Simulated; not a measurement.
Program: an electronic-structure code. Geometries: PBE0-D4/def2-TZVP. ΔE: electronic, gas phase. CBS: MP2 limit from def2 TZ/QZ plus the TZ coupled-cluster correction, frozen cores. This one scheme is used for every species. DFT in def2-TZVPP. One conformer a species, not always the lowest.

`N=CBN` + `PS` → `NBPS` + `C=N`  (ligand exchange at a B–C bond)

| species | RPA@PBE/def2-TZVPP energy (Eh) |
| --- | --- |
| `N=CBN` | -175.51719 |
| `PS` | -740.62563 |
| `NBPS` | -821.48424 |
| `C=N` | -94.65819 |

Task: Work out ΔE.

Result: ΔE = (-821.48424) + (-94.65819) − (-175.51719) − (-740.62563) = 0.00039 Eh = +0.2 kcal/mol. CCSD(T)/CBS gives -0.3 kcal/mol.

Largest T1 diagnostic among the species: 0.014.

In def2-TZVPP, CCSD(T) changes the Hartree–Fock value by −2.1 kcal/mol (the triples alone add −0.4 kcal/mol) and MP2 changes it by −2.6 kcal/mol. Leaving LDA and LC-ωPBE aside and taking each functional with its dispersion term where it has one, the values, not all of them listed here, spread over 2.2 kcal/mol, from revPBE-D4 to CAM-B3LYP-D4.

Wall times of runs on species here (5 to 9 atoms): revPBE-D4/def2-TZVPP single point (4 runs), 0.8 to 2.6 s each; PBE0-D4/def2-TZVP vibrational analysis (4 runs), 11 s to 2.4 min each. They ran on 2 threads of Arm Neoverse V1 (where recorded). Some hosts were shared, so the times are rough. The program was a development build.
